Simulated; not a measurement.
The numbers below are computed, except where a source is named.
Task: All-electron atom: a nucleus of charge 105.2 with 104 electrons in [Rn] 5f14 6d3 7s1. Code: a radial shooting solver on a logarithmic mesh with Libxc functionals. Model: Dirac Kohn-Sham, PBE, spin-unpolarised, spherical densities, finite nucleus; open shells fill j = l - 1/2 first; Fermi nuclear charge, rms radius 5.97 fm (estimated from 0.836 A^(1/3) + 0.57 fm).

Spin-orbit splittings of the eigenvalues, e(l+1/2) - e(l-1/2), with zeta = 2 splitting/(2l+1) and mean radii in bohr:

| shell | occ. | splitting (eV) | zeta (eV) | <r> j=l-1/2 | <r> j=l+1/2 |
|---|---|---|---|---|---|
| 2p | 6 | 7650 | 5100 | 0.03578 | 0.04799 |
| 3p | 6 | 1823 | 1215 | 0.1107 | 0.1325 |
| 3d | 10 | 334.9 | 133.9 | 0.1133 | 0.1195 |
| 4p | 6 | 505.9 | 337.3 | 0.2523 | 0.2929 |
| 4d | 10 | 86.77 | 34.71 | 0.2853 | 0.2966 |
| 4f | 14 | 24.80 | 7.087 | 0.2772 | 0.2826 |
| 5p | 6 | 136.9 | 91.28 | 0.5264 | 0.6099 |
| 5d | 10 | 19.94 | 7.977 | 0.6572 | 0.6845 |
| 5f | 14 | 3.401 | 0.9717 | 0.8815 | 0.9078 |
| 6p | 6 | 23.03 | 15.35 | 1.214 | 1.481 |
| 6d | 3 | ? | ? | 2.214 | 2.381 |

Estimate the 6d splitting.

Result: 1.323 eV (zeta = 0.5294 eV).

Run time: the calculation behind this needed 0.28 s of wall time on one thread (processor not recorded).
